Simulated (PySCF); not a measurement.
Isomers of C6H9FSSi, mass 160.018 u with the commonest isotopes. The calculation used PBE0/pcSseg-1 in PySCF (dipole) on a GFN2-xTB geometry, gas phase. One conformer each, none proved a minimum here; rigid rotors.

Problem. Order these by radius of gyration √(Σ m r²/M), smallest first.
A. `[CH:1]#[C:2][C@@H:3]1[CH2:4][S:5][CH2:6][C@@H:7]([F:8])[SiH2:9]1` with C2–C3–C4–S5 170°, C3–C4–S5–C6 72°, C4–S5–C6–C7 -65°, S5–C6–C7–F8 -67°
B. `[CH2:1]=[CH:2][C@@H:3]1[CH2:4][Si@H:5]([F:6])[CH2:7][C:8]1=[S:9]` with C1–C2–C3–C4 21°, C2–C3–C4–Si5 -92°, C3–C4–Si5–F6 108°, C4–Si5–C7–C8 -16°, Si5–C7–C8–S9 -143°
C. `[CH3:1][S:2][C:3]1=[CH:4][CH:5]=[C:6]([CH2:7][F:8])[SiH2:9]1` with C1–S2–C3–C4 180°, C5–C6–C7–F8 -176°
D. `[CH3:1][C:2]#[C:3]/[C:4]([CH3:5])=[C:6](\[F:7])[SiH2:8][SH:9]` with C4–C6–Si8–S9 -59°, C6–Si8–S9–H -47°
E. `[CH:1]#[C:2][C@@:3]1([F:4])[CH2:5][S:6][SiH2:7][C@@H:8]1[CH3:9]` with C2–C3–C5–S6 168°, C3–C5–S6–Si7 -15°, C5–S6–Si7–C8 -11°, S6–Si7–C8–C9 157°
F. `[CH:1]#[C:2][C@@H:3]1[CH2:4][S:5][CH2:6][C@H:7]([F:8])[SiH2:9]1` with C2–C3–C4–S5 174°, C3–C4–S5–C6 71°, C4–S5–C6–C7 -71°, S5–C6–C7–F8 -175°
G. `[CH3:1][C:2]#[C:3]/[C:4]([CH3:5])=[C:6](/[F:7])[SiH2:8][SH:9]` with C4–C6–Si8–S9 -54°, C6–Si8–S9–H -50°

Solution. E (2.108 Å), B (2.200 Å), A (2.235 Å), F (2.294 Å), G (2.409 Å), C (2.473 Å), D (2.692 Å).

Problem. Order these by out-of-plane moment Σ m c² = (Ia + Ib − Ic)/2, largest first.
A. `[CH3:1][C:2]#[C:3]/[C:4]([CH3:5])=[C:6](\[F:7])[SiH2:8][SH:9]` with C4–C6–Si8–S9 -59°, C6–Si8–S9–H -47°
B. `[CH3:1][S:2][C:3]1=[CH:4][CH:5]=[C:6]([CH2:7][F:8])[SiH2:9]1` with C1–S2–C3–C4 180°, C5–C6–C7–F8 -176°
C. `[CH:1]#[C:2][C@@H:3]1[CH2:4][S:5][CH2:6][C@@H:7]([F:8])[SiH2:9]1` with C2–C3–C4–S5 170°, C3–C4–S5–C6 72°, C4–S5–C6–C7 -65°, S5–C6–C7–F8 -67°
D. `[CH3:1][C:2]#[C:3]/[C:4]([CH3:5])=[C:6](/[F:7])[SiH2:8][SH:9]` with C4–C6–Si8–S9 -54°, C6–Si8–S9–H -50°
E. `[CH2:1]=[CH:2][C@@H:3]1[CH2:4][Si@H:5]([F:6])[CH2:7][C:8]1=[S:9]` with C1–C2–C3–C4 21°, C2–C3–C4–Si5 -92°, C3–C4–Si5–F6 108°, C4–Si5–C7–C8 -16°, Si5–C7–C8–S9 -143°
F. `[CH:1]#[C:2][C@@H:3]1[CH2:4][S:5][CH2:6][C@H:7]([F:8])[SiH2:9]1` with C2–C3–C4–S5 174°, C3–C4–S5–C6 71°, C4–S5–C6–C7 -71°, S5–C6–C7–F8 -175°
G. `[CH:1]#[C:2][C@@:3]1([F:4])[CH2:5][S:6][SiH2:7][C@@H:8]1[CH3:9]` with C2–C3–C5–S6 168°, C3–C5–S6–Si7 -15°, C5–S6–Si7–C8 -11°, S6–Si7–C8–C9 157°

Solution. E (73.39 u·Å²), G (61.90 u·Å²), A (50.71 u·Å²), C (44.20 u·Å²), D (40.80 u·Å²), F (22.62 u·Å²), B (6.29 u·Å²).

Problem. Order these by rotational constant A, smallest first.
A. `[CH3:1][C:2]#[C:3]/[C:4]([CH3:5])=[C:6](/[F:7])[SiH2:8][SH:9]` with C4–C6–Si8–S9 -54°, C6–Si8–S9–H -50°
B. `[CH:1]#[C:2][C@@H:3]1[CH2:4][S:5][CH2:6][C@@H:7]([F:8])[SiH2:9]1` with C2–C3–C4–S5 170°, C3–C4–S5–C6 72°, C4–S5–C6–C7 -65°, S5–C6–C7–F8 -67°
C. `[CH:1]#[C:2][C@@H:3]1[CH2:4][S:5][CH2:6][C@H:7]([F:8])[SiH2:9]1` with C2–C3–C4–S5 174°, C3–C4–S5–C6 71°, C4–S5–C6–C7 -71°, S5–C6–C7–F8 -175°
D. `[CH:1]#[C:2][C@@:3]1([F:4])[CH2:5][S:6][SiH2:7][C@@H:8]1[CH3:9]` with C2–C3–C5–S6 168°, C3–C5–S6–Si7 -15°, C5–S6–Si7–C8 -11°, S6–Si7–C8–C9 157°
E. `[CH3:1][S:2][C:3]1=[CH:4][CH:5]=[C:6]([CH2:7][F:8])[SiH2:9]1` with C1–S2–C3–C4 180°, C5–C6–C7–F8 -176°
F. `[CH3:1][C:2]#[C:3]/[C:4]([CH3:5])=[C:6](\[F:7])[SiH2:8][SH:9]` with C4–C6–Si8–S9 -59°, C6–Si8–S9–H -47°

Solution. A (1097 MHz), C (1687 MHz), B (1793 MHz), D (1839 MHz), F (2416 MHz), E (2711 MHz).

| SMILES | point group | Ia (u·Å²) | Ib (u·Å²) | Ic (u·Å²) | κ | μa (D) | μb (D) | μc (D) |
| --- | --- | --- | --- | --- | --- | --- | --- | --- |
| CC#C/C(C)=C(/F)[SiH2]S | C1 | 460.53 | 508.97 | 887.91 | 0.60 | 1.06 | 1.36 | 0.06 |
| C#C[C@@H]1CSC[C@@H](F)[SiH2]1 | C1 | 281.80 | 561.44 | 754.85 | -0.59 | 0.68 | 0.65 | 2.24 |
| C#C[C@@H]1CSC[C@H](F)[SiH2]1 | C1 | 299.58 | 565.30 | 819.64 | -0.48 | 1.13 | 0.16 | 0.12 |
| C#C[C@@]1(F)CS[SiH2][C@@H]1C | C1 | 274.86 | 498.04 | 649.09 | -0.55 | 1.75 | 1.12 | 1.83 |
| CC#C/C(C)=C(\F)[SiH2]S | C1 | 209.17 | 1001.58 | 1109.33 | -0.95 | 1.93 | 0.62 | 0.19 |
| C=C[C@@H]1C[Si@H](F)CC1=S | C1 | 294.00 | 553.94 | 701.16 | -0.62 | 1.36 | 0.41 | 0.82 |
| CSC1=CC=C(CF)[SiH2]1 | near Cs | 186.44 | 798.76 | 972.64 | -0.90 | 0.24 | 0.12 | 0.09 |

Run times: 7 timed runs behind this (PBE0/pcSseg-1 NMR shielding; inputs of 18 atoms) took 70 s to 2 min of wall time each (median 86 s), on one thread of Arm Neoverse N1 or Intel Xeon at 2.5 GHz. The hosts were shared, so the times are rough.
